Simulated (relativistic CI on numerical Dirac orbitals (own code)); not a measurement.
**Slater and spin-orbit integrals, Rg⁵⁷⁺**

Calculated at this level of theory: Dirac-Coulomb-Breit CI, separate exchange-only KLI orbitals for each configuration, model QED (radiative potential, 1s self-energy scaled to tabulated hydrogen-like ionisation energies up to Z = 110 and extrapolated), unscaled Slater integrals (own radial code, finite nucleus).

Slater integrals F^k, G^k are unscaled and averaged over j, outside the closed core [Ar] 3d10 4d10; ζ comes from projecting the Hamiltonian with its Breit term on Σ l·s of the shell.

- 4s²4p⁶4f⁸: F^2(4f,4f) = 454160, F^4(4f,4f) = 298010, F^6(4f,4f) = 218600, ζ(4f) = 90663 cm⁻¹; <r>(4f) = 0.2345, <r^2>(4f) = 0.06241 (bohr units).
- 4s²4p⁶4f⁷5s: F^2(4f,4f) = 456440, F^4(4f,4f) = 299600, F^6(4f,4f) = 219800, ζ(4f) = 91732, G^3(4f,5s) = 64492 cm⁻¹; <r>(4f) = 0.2335, <r^2>(4f) = 0.06187, <r>(5s) = 0.4049, <r^2>(5s) = 0.1836 (bohr units).
- 4s²4p⁵4f⁹: ζ(4p) = 4.1265e+06, F^2(4f,4f) = 453680, F^4(4f,4f) = 297670, F^6(4f,4f) = 218340, F^2(4p,4f) = 408150, G^2(4p,4f) = 322350, G^4(4p,4f) = 236480, ζ(4f) = 90010 cm⁻¹; <r>(4p) = 0.2462, <r^2>(4p) = 0.06931, <r>(4f) = 0.2347, <r^2>(4f) = 0.06253 (bohr units).

Averages of the first 5 configurations, taken without configuration mixing, which lowers the lowest level and can move excited configurations by several eV; other configurations of the list can lie among them:

| Configuration | Parity | States | Average energy above the lowest level (eV) |
| --- | --- | --- | --- |
| 4s²4p⁶4f⁸ | even | 3003 | 115.5 |
| 4s²4p⁶4f⁷5s | odd | 6864 | 685.1 |
| 4s²4p⁵4f⁹ | even | 12012 | 1342.1 |
| 4s4p⁶4f⁹ | odd | 4004 | 2094.8 |
| 4p⁶4f⁹5s | odd | 4004 | 4651.4 |

Timing: the calculation behind this took 1.5 s (wall time) on one thread (processor not recorded).
